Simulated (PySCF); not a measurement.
## ReCp(CO)2(AsH3): computed shieldings and shifts

ReCp(CO)2(AsH3), C7H8AsO2Re, point group C1.

Geometry:
```
atom   x (Å)   y (Å)   z (Å)
 Re1   0.138   0.291  -0.347
  C2  -0.020   1.360   1.649
  C3   1.209   0.638   1.624
  C4   0.905  -0.761   1.578
  C5  -0.515  -0.886   1.556
  C6  -1.094   0.410   1.620
  H7  -0.124   2.441   1.724
  H8   2.205   1.074   1.671
  H9   1.624  -1.578   1.584
 H10  -1.069  -1.825   1.527
 H11  -2.157   0.639   1.656
 C12   1.708   0.466  -1.414
 O13   2.702   0.586  -1.997
 C14  -0.693   1.673  -1.363
 O15  -1.211   2.556  -1.906
As16  -0.715  -1.375  -1.908
 H17  -2.188  -1.748  -1.898
 H18  -0.182  -2.797  -1.867
 H19  -0.586  -1.170  -3.403
```

GIAO calculations in PySCF 2.14.0 with density-fitted response routines on the PBE0-D3(BJ)/def2-SVP structure: isolated species, scalar relativity only through the core potential, equivalent atoms averaged; basis pcSseg-1 (def2-TZVP on Re).

(1) Give the isotropic shieldings (ppm) with PBE0, wB97X-D.

(2) And the chemical shifts, against references computed in the same way?

(3) Which part of the shielding of As16 depends on the functional?

## Answers

(1) 
```json
{"atoms": "As16", "environment": "arsenic bonded to Re, 3 H", "PBE0": "1535", "wB97X-D": "1522"}
{"atoms": "O13/O15", "environment": "oxygen bonded to C", "PBE0": "-63.0", "wB97X-D": "-65.1"}
{"atoms": "C12/C14", "environment": "carbon bonded to O, Re", "PBE0": "-44.2", "wB97X-D": "-47.1"}
{"atoms": "C2/C3/C4/C5/C6", "environment": "carbon bonded to 2 C, Re, H", "PBE0": "100.0", "wB97X-D": "99.9"}
{"atoms": "H7/H8/H9/H10/H11", "environment": "hydrogen on a carbon bonded to 2 C, Re", "PBE0": "26.55", "wB97X-D": "26.68"}
{"atoms": "H17/H18/H19", "environment": "hydrogen on an arsenic bonded to Re", "PBE0": "26.56", "wB97X-D": "26.88"}
{"atoms": "HOMO–LUMO gap (eV)", "environment": "–", "PBE0": "5.64", "wB97X-D": "9.05"}
```

(2) 
```
           atoms  nucleus, reference   PBE0  wB97X-D
            As16          ⁷⁵As, AsH3    376      374
         O13/O15            ¹⁷O, H2O  397.6    398.2
         C12/C14            ¹³C, TMS  228.6    231.6
  C2/C3/C4/C5/C6            ¹³C, TMS   84.4     84.7
H7/H8/H9/H10/H11             ¹H, TMS   4.72     4.70
     H17/H18/H19             ¹H, TMS   4.71     4.50
```

(3) Diamagnetic: PBE0 2876, wB97X-D 2876 ppm; paramagnetic: PBE0 -1341, wB97X-D -1354 ppm. The diamagnetic part, set mainly by inner electrons, hardly moves; the paramagnetic part goes with low-lying magnetically allowed excitations and carries the spread.

Re is described by an effective core potential, so it has no shielding of its own here; spin–orbit effects on the atoms bonded to it, which can be large, are absent, and the values of these neighbours are rough. Relativistic effects, spin–orbit coupling among them, are left out; they matter for As and for the light atoms bonded to it. The averaged C atoms aren't alike in the static structure (σ from 89 to 107 ppm); the average presumes fast exchange among these sites. Unscaled 17O shifts of doubly bonded oxygen tend to come out too high, by tens of ppm or more. Experimental scales use liquid or dissolved standards, which lie at an offset from isolated H2O (liquid H2O: subtract about 36 ppm).

Wall-clock times with 19 atoms in the input: PBE0/pcSseg-1 Re:def2-TZVP NMR shielding, 1.9 min; wB97X-D/pcSseg-1 Re:def2-TZVP NMR shielding, 2 min. They ran on one thread of Arm Neoverse V1. The times give a sense of scale, and aren't a controlled comparison. The hosts were shared with other jobs.
